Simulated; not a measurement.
C₃H₉Sb, SMILES `CC[CH2][SbH2]` at its PBE0-D4/def2-TZVP geometry, where that method's forces vanish. Total charge 0; spin multiplicity 1. Sb takes the def2 core potential.

```tsv
atom	x (Å)	y (Å)	z (Å)
C1	0.032	-0.180	1.821
C2	-0.200	0.318	0.402
C3	0.379	-0.617	-0.644
Sb4	0.107	-0.003	-2.704
H5	1.100	-0.279	2.034
H6	-0.392	0.506	2.559
H7	-0.428	-1.160	1.974
H8	-1.273	0.443	0.226
H9	0.240	1.314	0.285
H10	-0.062	-1.616	-0.566
H11	1.458	-0.741	-0.507
H12	0.580	1.614	-2.400
H13	-1.542	0.401	-2.481
```

For each bond, give half the difference of the two atoms' forces along it (eV/Å; positive pushes the atoms apart) under PBE-D4, r2SCAN-D4, B3LYP-D4, ωB97M-V in def2-TZVPP. (Best estimate.)

The program gave:
```json
{"bond": "C1–C2", "length (Å)": "1.522", "PBE-D4": "0.01", "r2SCAN-D4": "0.12", "B3LYP-D4": "0.18", "ωB97M-V": "0.16"}
{"bond": "C1–H5", "length (Å)": "1.094", "PBE-D4": "0.11", "r2SCAN-D4": "-0.04", "B3LYP-D4": "-0.06", "ωB97M-V": "-0.07"}
{"bond": "C1–H6", "length (Å)": "1.093", "PBE-D4": "0.10", "r2SCAN-D4": "-0.04", "B3LYP-D4": "-0.08", "ωB97M-V": "-0.09"}
{"bond": "C1–H7", "length (Å)": "1.094", "PBE-D4": "0.11", "r2SCAN-D4": "-0.04", "B3LYP-D4": "-0.06", "ωB97M-V": "-0.07"}
{"bond": "C2–C3", "length (Å)": "1.518", "PBE-D4": "-0.04", "r2SCAN-D4": "0.07", "B3LYP-D4": "0.13", "ωB97M-V": "0.21"}
{"bond": "C2–H8", "length (Å)": "1.095", "PBE-D4": "0.11", "r2SCAN-D4": "-0.05", "B3LYP-D4": "-0.10", "ωB97M-V": "-0.11"}
{"bond": "C2–H9", "length (Å)": "1.095", "PBE-D4": "0.11", "r2SCAN-D4": "-0.05", "B3LYP-D4": "-0.10", "ωB97M-V": "-0.11"}
{"bond": "C3–Sb4", "length (Å)": "2.167", "PBE-D4": "0.20", "r2SCAN-D4": "0.12", "B3LYP-D4": "0.22", "ωB97M-V": "-0.13"}
{"bond": "C3–H10", "length (Å)": "1.094", "PBE-D4": "0.11", "r2SCAN-D4": "-0.04", "B3LYP-D4": "-0.12", "ωB97M-V": "-0.08"}
{"bond": "C3–H11", "length (Å)": "1.094", "PBE-D4": "0.11", "r2SCAN-D4": "-0.04", "B3LYP-D4": "-0.12", "ωB97M-V": "-0.08"}
{"bond": "Sb4–H12", "length (Å)": "1.712", "PBE-D4": "0.24", "r2SCAN-D4": "0.03", "B3LYP-D4": "0.07", "ωB97M-V": "-0.14"}
{"bond": "Sb4–H13", "length (Å)": "1.712", "PBE-D4": "0.24", "r2SCAN-D4": "0.03", "B3LYP-D4": "0.07", "ωB97M-V": "-0.14"}
```

B3LYP here is the variant with VWN-RPA as its local correlation; programs differ in this.

Wall-clock times of runs on this molecule (13 atoms): PBE-D4/def2-TZVPP single point, 3.3 s; PBE0-D4/def2-TZVPP single point, 4 s; r2SCAN-D4/def2-TZVPP single point, 5.5 s; B3LYP-D4/def2-TZVPP single point, 6.5 s; wB97M-V/def2-TZVPP single point, 15 s; PBE0-D4/def2-TZVP relaxation, 28 s. They ran on 4 threads of Intel Xeon Platinum 8259CL. The hosts were shared, and the program was a development build.
